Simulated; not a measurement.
These are the eigenvalues of the occupied orbitals of an atom or ion with whole-number occupations (hartree). Calculated with a radial shooting solver on a logarithmic mesh with Libxc functionals: scalar-relativistic Kohn-Sham, BP86, spin-polarised, spherical densities, finite nucleus; Fermi nuclear charge, rms radius of each element as measured or else 0.836 A^(1/3) + 0.57 fm.

| orbital | eigenvalue |
|---|---|
| 1s up | -4989.600 |
| 1s down | -4988.012 |
| 2s up | -1220.907 |
| 2s down | -1218.223 |
| 2p up | -1068.140 |
| 2p down | -1065.125 |

Which element is it, and in what charge state? The configuration may be excited. Open shells, if any, are filled with parallel spins first.

Answer. Z = 95, americium, charge +87: Am87+ in [He] 2s2 2p4. The list shows which subshells hold electrons but not how many an open one holds; the 1s level, -4989.6 hartree, gives Z - s = 99.9 by -(Z - s)^2/2, which with screening and relativity narrows Z to a few neighbours, and the depths of the outer levels then fix element, charge and occupations together.

The calculation behind this needed 0.1 s (wall time) on one thread (processor not recorded).
